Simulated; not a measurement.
Reactions of H5InOSi (`[SiH3][O][InH2]`).

Calculated with an electronic-structure code (gas phase, PBE0-D4/def2-TZVP geometries, no zero-point term in ΔE). CBS: MP2 limit from def2 TZ/QZ plus the TZ coupled-cluster correction, frozen cores. This one scheme is used for every species. Functionals use def2-TZVPP. Open shells (•) are unrestricted, without spin–orbit coupling. Elements past krypton have def2 core potentials. For In, Se outer-core shells are correlated without core-valence functions, which leaves a few kJ/mol of doubt a bond. Scalar relativity is left out up to krypton. One conformer a species, not always the lowest.

```tsv
reaction	ωB97X-V (kJ/mol)	PBE-D4 (kJ/mol)	CCSD(T)/CBS(def2) (kJ/mol)
`[SiH3][O][InH2]` + `CC(C)(C)N` → `CC(C)(C)[NH][InH2]` + `O[SiH3]`	44	36	37
`[SiH3][O][InH2]` + `CC(=N)Cl` → `C/C(Cl)=N\[SiH3]` + `[OH][InH2]`	75	62	77
`[SiH3][O][InH2]` + `C[SiH2][AlH][OH]` → `C[SiH2][AlH][O][SiH3]` + `[OH][InH2]`	-2	-4	-1
`[SiH3][O][InH2]` + `BN` → `BN[SiH3]` + `[OH][InH2]`	69	62	69
`[SiH3][O][InH2]` + `CCO` → `CC[O][InH2]` + `O[SiH3]`	29	22	27
`[SiH3][O][InH2]` + `N[SiH](N)O` → `N[SiH](N)O[SiH3]` + `[OH][InH2]`	1	-1	2
`[SiH3][O][InH2]` + `C[SeH]` → `C[Se][InH2]` + `O[SiH3]`	-49	-60	-53
`[SiH3][O][InH2]` + `[NH2][Al]([OH])[SH]` → `[NH2][Al]([SH])[O][SiH3]` + `[OH][InH2]`	-6	-9	-5
`[SiH3][O][InH2]` + `CCCCCl` → `CCC[CH](Cl)[InH2]` + `O[SiH3]`	91	81	83
`[SiH3][O][InH2]` + `F[C](F)F`• → `[SiH3][O][InH]`• + `FC(F)F`	-155	-165	-167
```

Largest T1 diagnostic: 0.019, for `[SiH3][O][InH]`•.

Wall-clock times of runs on species here (4 to 18 atoms): PBE-D4/def2-TZVPP single point (24 runs), 0.65 to 10 s each on 2 to 4 threads, plus one NVIDIA H100 GPU for 3 of the runs; PBE0-D4/def2-TZVP vibrational analysis (21 runs), 9 s to 7.5 min each on 2 to 4 threads, plus one NVIDIA H100 GPU for one of the runs. They ran on various AMD EPYC, Arm Neoverse and Intel Xeon processors (where recorded). Some hosts and some GPUs were shared, and the program was a development build.
